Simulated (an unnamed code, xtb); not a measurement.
Bond length: GFN2-xTB against PBE0 for 8 species with Ge–O bonds (Å; each level at its own relaxed geometries; xtb for GFN2-xTB; the unnamed code for the rest; where no basis is named, def2-TZVP; DFT functionals carry a dispersion term only where D3 is named).

```tsv
species	quantity	GFN2-xTB
GeCl3(OH), singlet	mean Ge–O bond	1.745
GeH2(OH)2, singlet	mean Ge–O bond	1.738
GeOCl2, singlet	mean Ge–O bond	1.582
[GeH3O3]+, singlet	mean Ge–O bond	1.651
Ge2H2O2, bonds 2 Ge–H, 4 Ge–O (C2v), singlet	mean Ge–O bond	1.816
GeCl(OH)3, singlet	mean Ge–O bond	1.724
GeF(OH)3, singlet	mean Ge–O bond	1.699
GeF2(OH)2, singlet	mean Ge–O bond	1.678
```

Q: In which direction, and by how much, should these GFN2-xTB values differ from PBE0?

A: Over these rows GFN2-xTB lies above PBE0 in 1 and below it in 7. Mean signed difference -0.030 Å (median -0.039), mean absolute 0.031 Å. Range: -0.054 (GeF2(OH)2, singlet) to +0.006 (Ge2H2O2, bonds 2 Ge–H, 4 Ge–O (C2v), singlet); nearest: GeCl3(OH), singlet.

| species | quantity | GFN2-xTB | PBE0 | GFN2-xTB − PBE0 |
|---|---|---|---|---|
| GeF2(OH)2, singlet | mean Ge–O bond | 1.678 | 1.732 | -0.054 |
| [GeH3O3]+, singlet | mean Ge–O bond | 1.651 | 1.694 | -0.043 |
| GeF(OH)3, singlet | mean Ge–O bond | 1.699 | 1.743 | -0.043 |
| GeOCl2, singlet | mean Ge–O bond | 1.582 | 1.623 | -0.042 |
| GeH2(OH)2, singlet | mean Ge–O bond | 1.738 | 1.776 | -0.037 |
| GeCl(OH)3, singlet | mean Ge–O bond | 1.724 | 1.747 | -0.023 |
| GeCl3(OH), singlet | mean Ge–O bond | 1.745 | 1.747 | -0.002 |
| Ge2H2O2, bonds 2 Ge–H, 4 Ge–O (C2v), singlet | mean Ge–O bond | 1.816 | 1.810 | +0.006 |

PBE0 is itself an approximate functional, so these are differences between two approximations. How the rows were picked: each rests on the lowest structure that PBE0 found for a species, here main-group singlets alone whose bonds of this kind lie within 0.06 Å of each other, and only if it has the bonds drawn (isomer and cluster sets apart). 15 such values of this class stand on points that pass the checks (modes over 15 cm⁻¹, clear bonding, no singlet with degenerate open orbitals and, where defined, T1 under 0.022 for singlets or 0.03 for open shells and <S²> within 0.1 of the pure value); species with a large T1 in CCSD(T) are not taken. For 8 of them GFN2-xTB reaches like points (same bonds, angles within 12°, torsions within 30°, angle sums at three-coordinate atoms within 8°) that pass too; the other 7 are left out, so the spread may be understated. All of them are shown. Differences are taken before rounding.
